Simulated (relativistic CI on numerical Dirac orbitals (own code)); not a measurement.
# Line list: Electric-dipole lines, Hs65+

Computed by Dirac-Coulomb-Breit CI, orbitals from a KLI potential per configuration, model QED (radiative potential, 1s self-energy scaled to tabulated hydrogen-like ionisation energies), unscaled Slater integrals (own radial code, finite nucleus).

Configuration list (outside the closed core [Ar] 3d10): 4s2 4p6 4d7, 4s2 4p6 4d6 4f, 4s2 4p5 4d8, 4s2 4p5 4d7 4f, 4s 4p6 4d8, 4s 4p6 4d7 4f, 4s2 4p6 4d6 5s, 4s2 4p6 4d5 4f 5s, 4s2 4p6 4d6 5p, 4s2 4p5 4d7 5s, 4s2 4p6 4d6 5f, 4s2 4p6 4d5 5s 5p, 4p6 4d8 4f, 4s2 4p6 4d6 6s, 4s 4p6 4d7 5s, 4p6 4d9, 4p5 4d10, 4p5 4d9 4f, 4s2 4p6 4d5 5s2, 4s2 4p6 4d4 4f 5s2, 4s2 4p5 4d5 4f 5s2, 4s 4p6 4d5 4f 5s2, 4p6 4d8 5s, 4p5 4d9 5s, 4p5 4d8 4f 5s, 4p6 4d7 5s2, 4p6 4d6 4f 5s2, 4p5 4d8 5s2, 4p5 4d7 4f 5s2. Double excitations out of closed p, d and f shells are left out; levels of such configurations are missing from the list, as are those of other unlisted configurations, and high levels can miss mixing partners.

```
λ vac (Å)                    Lower                          Upper   A (s⁻¹)        gf  Branching (%)
   22.352   4s2 4p6 4d7 4F_9/2 [1]   4s2 4p6 4d6 4f 2F°_7/2 [159]  3.62e+12  2.17e+00           32.0
   22.686   4s2 4p6 4d7 4F_9/2 [1]   4s2 4p6 4d6 4f 2F°_7/2 [146]  6.16e+12  3.80e+00           82.1
   22.800   4s2 4p6 4d7 4F_7/2 [4]   4s2 4p6 4d6 4f 4F°_7/2 [291]  4.03e+12  2.51e+00           37.9
   22.841   4s2 4p6 4d7 4F_9/2 [1]   4s2 4p6 4d6 4f 4F°_9/2 [139]  3.38e+12  2.64e+00           98.8
   22.877   4s2 4p6 4d7 2D_5/2 [3]   4s2 4p6 4d6 4f 2D°_5/2 [165]  7.12e+12  3.35e+00           78.7
   22.896   4s2 4p6 4d7 4F_9/2 [1]   4s2 4p6 4d6 4f 2G°_9/2 [137]  7.93e+12  6.23e+00           99.3
   22.908   4s2 4p6 4d7 2P_3/2 [2]   4s2 4p6 4d6 4f 2P°_3/2 [151]  8.58e+12  2.70e+00           86.8
   22.944   4s2 4p6 4d7 4F_9/2 [5]   4s2 4p6 4d6 4f 2G°_9/2 [295]  3.39e+12  2.67e+00           40.9
   22.984   4s2 4p6 4d7 4F_9/2 [5]   4s2 4p6 4d6 4f 4F°_7/2 [291]  5.49e+12  3.48e+00           51.7
   22.995   4s2 4p6 4d7 2D_5/2 [3]   4s2 4p6 4d6 4f 2F°_7/2 [159]  7.68e+12  4.87e+00           67.9
   23.041   4s2 4p6 4d7 2P_3/2 [2]   4s2 4p6 4d6 4f 2D°_5/2 [147]  8.17e+12  3.90e+00           94.0
   23.114  4s2 4p6 4d7 2D_3/2 [12]   4s2 4p6 4d6 4f 2F°_5/2 [332]  8.91e+12  4.28e+00           87.7
   23.139   4s2 4p6 4d7 4F_9/2 [1]  4s2 4p6 4d6 4f 4G°_11/2 [129]  8.68e+12  8.36e+00           99.9
   23.182  4s2 4p6 4d7 2H_11/2 [9]  4s2 4p6 4d6 4f 2H°_11/2 [297]  4.16e+12  4.02e+00           77.0
   23.189  4s2 4p6 4d7 2F_7/2 [10]   4s2 4p6 4d6 4f 2H°_9/2 [306]  4.81e+12  3.88e+00           66.8
   23.202   4s2 4p6 4d7 4F_7/2 [4]   4s2 4p6 4d6 4f 4G°_9/2 [267]  5.38e+12  4.34e+00           78.8
   23.249  4s2 4p6 4d7 2H_11/2 [9]  4s2 4p6 4d6 4f 2I°_13/2 [290]  8.36e+12  9.48e+00          100.0
   23.413   4s2 4p6 4d7 4F_9/2 [5]  4s2 4p6 4d6 4f 2H°_11/2 [265]  6.66e+12  6.57e+00           85.9
   23.456  4s2 4p6 4d7 2G_7/2 [17]   4s2 4p6 4d6 4f 2H°_9/2 [380]  6.73e+12  5.55e+00           81.6
   23.525  4s2 4p6 4d7 2H_9/2 [15]  4s2 4p6 4d6 4f 2I°_11/2 [372]  5.25e+12  5.23e+00          100.0
```

Terms are leading LS components. Brackets give the number of a level in order of energy, since labels repeat. The list gives strong lines, with weight on those to low levels, without lines whose two gauges differ by over a factor of 2.5, among the lowest 400 of 10512 levels, so that lines to higher ones, which can be the strongest, are missing. Levels whose partners in the same complex of configurations lie outside the list can be far off, and so can their lines. Rates are taken at the computed energies, electric ones in the length gauge.

At this charge energies of transitions that change n are usually good to better than 1 %, and those within a shell (Δn = 0) to a few per cent.

LS names give the leading component of a level, which can be under half, so a name can repeat, a term be missing and a line seem to break the LS rules.

The calculation behind this took 21 s of wall time on one thread of Intel Xeon Platinum 8259CL (Skylake/Cascade Lake). The host was shared with other jobs.
